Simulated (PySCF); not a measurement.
A GIAO shielding run with PySCF 2.14.0 with density-fitted response routines (density fitting, non-relativistic, gas phase) on SMILES N#C[C@@H]1[SiH2]O[SiH2]C1=O, C3H5NO2Si2:

```
$ OMP_NUM_THREADS=1 python probes_run.py task.json out

{"job": {"kind": "nmr", "xc": "PBE0", "basis": "pcSseg-1"}, "charge": 0, "multiplicity": 1}
N      0.642013    -2.179851     1.839217
C      0.479068    -1.674268     0.824641
C      0.271568    -1.012735    -0.423724
Si     1.421469     0.532734    -0.485629
O      0.377627     1.613538     0.158333
Si    -1.199627     1.259034     0.462864
C     -1.165621    -0.471568    -0.391480
O     -2.072494    -1.049286    -0.930816
H      0.387474    -1.742044    -1.228550
H      1.681281     0.899456    -1.871134
H      2.554263     0.442019     0.417906
H     -1.999867     2.207574    -0.291024
H     -1.381542     1.175882     1.901668
```

Hardware: 1 thread of an Arm Neoverse V1, shared host. The job also computes population analyses, field gradients, ring-centre shieldings.

(1) How large is the calculation?

(2) How long does it take, and how much memory does it need?

## Answers

(1) 74 electrons, 175 basis functions and 951 auxiliary functions.

(2) 29 s of wall time, with 16 SCF cycles and 5 response iterations; peak memory 0.79 GiB. Times on a shared host scatter by some tens of per cent.
